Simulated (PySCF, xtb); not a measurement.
Al(H)2(Cl)(HOMe) (CH₆AlClO), SMILES OC.[AlH2][Cl] (of its parts, which are bonded in the computed structure), neutral, multiplicity 1.

Harmonic wavenumbers (cm⁻¹) from xtb with GFN2-xTB at its own minimum, in rising order: 11, 60, 149, 201, 330, 392, 412, 498, 525, 689, 804, 1014, 1041, 1130, 1251, 1400, 1460, 1461, 1714, 1746, 2996, 2998, 3048, 3475.

Q: What does PBE-D3(BJ)/def2-SVP (PySCF 2.14.0) give at its own minimum? (The exact figures need the calculation; the answer reports its results.)

A: 70, 111, 142, 225, 359, 413, 480, 493, 513, 691, 764, 1011, 1058, 1135, 1300, 1403, 1424, 1430, 1854, 1865, 2977, 3081, 3112, 3703. Paired by order, the mean absolute difference is 46 cm⁻¹ and the zero-point energies are 41.2 and 42.3 kcal/mol.
